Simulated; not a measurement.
The numbers below are computed, except where a source is named.
Ho II, 66 electrons, occupied as [Xe] 4f11 6s0.5 5f0.5 (fractional occupations, a model configuration). Level of theory: scalar-relativistic Kohn-Sham, LDA (Slater exchange, Perdew-Wang correlation), spin-polarised, spherical densities, point nucleus; open shells are filled with parallel spins first (spin-orbit coupling, left out, can overturn this in heavy ions) (a radial shooting solver on a logarithmic mesh with Libxc functionals).

Radial electron density D(r) = 4 pi r^2 rho(r):

```
   r/bohr * D(r) (the largest magnitude, 120, reaches the edge; | marks zero)
  0.00125 |  *
 0.001479 |   *
 0.001749 |    *
 0.002069 |      *
 0.002467 |        *
 0.002919 |          *
 0.003453 |             *
 0.004084 |                 *
 0.004832 |                    *
 0.005761 |                         *
 0.006815 |                             *
 0.008062 |                                 *
 0.009537 |                                    *
  0.01137 |                                       *
  0.01345 |                                        *
  0.01591 |                                        *
  0.01882 |                                       *
  0.02227 |                                     *
  0.02655 |                                    *
  0.03141 |                                    *
  0.03716 |                                        *
  0.04396 |                                             *
  0.05241 |                                                   *
    0.062 |                                                      *
  0.07335 |                                                     *
  0.08676 |                                               *
   0.1026 |                                          *
   0.1224 |                                         *
   0.1448 |                                            *
   0.1713 |                                                *
   0.2026 |                                              *
   0.2416 |                                    *
   0.2858 |                          *
    0.338 |                     *
   0.3999 |                       *
    0.473 |                         *
   0.5641 |                       *
   0.6673 |                 *
   0.7893 |           *
   0.9337 |        *
    1.113 |     *
    1.317 |    *
    1.558 |   *
    1.843 | *
     2.18 |*
      2.6 *
    3.075 *
    3.638 *
    4.303 *
    5.132 *
     6.07 *
    7.181 *
    8.495 *
    10.05 *
    11.98 *
    14.17 *
    16.77 *
    19.83 *
    23.65 *
```

D(r) has 5 maxima, at r = 0.0142, 0.0640, 0.178, 0.485, 8.77 bohr, and minima at 0.0274, 0.117, 0.346, 6.63 bohr, inside which lie 1.93, 11.13, 29.56, 65.58 electrons.

The calculation behind this took 0.54 s of wall time on one thread (processor not recorded).
